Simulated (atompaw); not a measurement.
## Pseudopotential generation for tantalum (Ta): PAW (atompaw), PBEsol, scalar-relativistic.

atompaw 4.2.0.5 was run on this input:

```
Ta 73
GGA-PBESOL scalarrelativistic loggrid 2001 logderivrange -3 5 201
6 6 5 4 0 0
6 0 1
6 1 0
5 2 3
0 0 0
c
c
c
c
c
v
c
c
c
c
v
c
c
v
c
3
3.00 2.75 2.85 1.75
y
0.15
n
y
1.4
n
y
2.75
n
y
-0.2
n
custom rrkj vanderbiltortho besselshape
4 1 troulliermartins
3.00
2.45
2.90
2.90
2.40
3.00
3.00
PWSCFOUT
UPFDX 0.0125d0 UPFXMIN -7.d0 UPFZMESH 73.d0
END
```

Command:

```bash
atompaw < Ta.input > Ta.log
```

Output (summary file):

```
Completed calculations for Ta (AE)

 Exchange-correlation type: GGA, Perdew-Burke-Ernzerhof modified (PBEsol)

 Radial integration grid is logarithmic
 r0 =   9.3554737E-05 h =   6.8294958E-03   n =      2001 rmax =   8.0000000E+01

 Scalar relativistic calculation

 AEatom converged in  46 iterations
   nz     =  73.00
   delta  =       3.739491606074E-16

 All Electron Orbital energies:
  n  l      occupancy      energy
  1  0      2.0000000E+00 -4.9504415E+03
  2  0      2.0000000E+00 -8.5099559E+02
  3  0      2.0000000E+00 -1.9534122E+02
  4  0      2.0000000E+00 -4.0226204E+01
  5  0      2.0000000E+00 -5.8987683E+00
  6  0      1.0000000E+00 -8.5696954E-01
  2  1      6.0000000E+00 -7.4586476E+02
  3  1      6.0000000E+00 -1.6407868E+02
  4  1      6.0000000E+00 -2.9970951E+01
  5  1      6.0000000E+00 -3.4293727E+00
  6  1      0.0000000E+00 -4.8401311E-01
  3  2      1.0000000E+01 -1.2759941E+02
  4  2      1.0000000E+01 -1.6850167E+01
  5  2      3.0000000E+00 -7.7416903E-01
  4  3      1.4000000E+01 -2.3487223E+00

 Total energy
   Total                    :   -31199.19341506194905

 ---
 Completed calculations for Ta (SC)

 Exchange-correlation type: GGA, Perdew-Burke-Ernzerhof modified (PBEsol)

 Radial integration grid is logarithmic
 r0 =   9.3554737E-05 h =   6.8294958E-03   n =      2001 rmax =   8.0000000E+01

 Scalar relativistic calculation

 SCatom converged in   3 iterations
   nz     =  73.00
   delta  =       8.072860315006E-17

 Valence Electron Orbital energies:
  n  l      occupancy      energy
   6  0      1.0000000E+00 -8.5696954E-01
   6  1      0.0000000E+00 -4.8401311E-01
   5  2      3.0000000E+00 -7.7416903E-01

 Total energy
   Total                    :   -31199.19341506662022
   Valence                  :     -625.49585585724697

 PAW parameters:
       lmax =            3
         rc =    3.0157205243774672
        irc =         1521
   rc_shape =    2.7595081447550189
    rc_vloc =    2.8553689744620292
    rc_core =    1.7581927292924693
   Vloc: Norm-conserving Troullier-Martins with l= 4;e=   1.0000E+00
   Projector type: RRKJ pseudization + Vanderbilt ortho.
   Bessel compensation charge shape zeroed at   2.7595E+00

 Number of basis functions     7
 No.   n  nodes  l      Energy         Cp coeff         Occ
  1    6    5    0   -0.8569695E+00  0.7212132E+02  0.1000000E+01
  2  999    6    0    0.1500000E+00  0.4979522E+01  0.0000000E+00
  3    6    4    1   -0.4840131E+00  0.6778429E+02  0.0000000E+00
  4  999    5    1    0.1400000E+01  0.4294320E+00  0.0000000E+00
  5    5    2    2   -0.7741690E+00 -0.1137831E+02  0.3000000E+01
  6  999    3    2    0.2750000E+01  0.9188113E+00  0.0000000E+00
  7  999    1    3   -0.2000000E+00  0.3984213E+02  0.0000000E+00

 Eigenvalues of overlap operator (in the basis of projectors):
    1        4.86041647E-02
    2        5.45684588E-02
    3        4.17721655E-01
    4        2.99279692E+01
    5        6.77975190E+01
    6        1.50645147E+02
    7        2.27106489E+04

 Orbital leakage outside PAW augmentation regions
   orb  is_core?  %out_of_sphere
   1 0    T           0.00
   2 0    T           0.00
   3 0    T           0.00
   4 0    T           0.00
   5 0    T           0.03
   6 0    F          47.12
   2 1    T           0.00
   3 1    T          -0.00
   4 1    T           0.00
   5 1    T           0.32
   6 1    F          76.20
   3 2    T           0.00
   4 2    T           0.00
   5 2    F          14.94
   4 3    T           0.02

 Summary of PAW energies
   Total valence energy     :   -625.49585884842020
   Smooth energy            :     -2.78037588573207
   One center               :   -622.71548296268816
   Smooth kinetic           :      6.81539612186648
   Vloc energy              :     -1.15360162030371
   Smooth exch-corr         :    -12.53876955529070
   One-center xc            :   -607.97374642946704
```

Note: ghost state, extra bound levels that the all-electron valence spectrum of the same l lacks: s at -12.5 eV. A true bound ghost makes a file unfit for plane-wave use.

The run took about 14 s on one core of a shared server CPU.
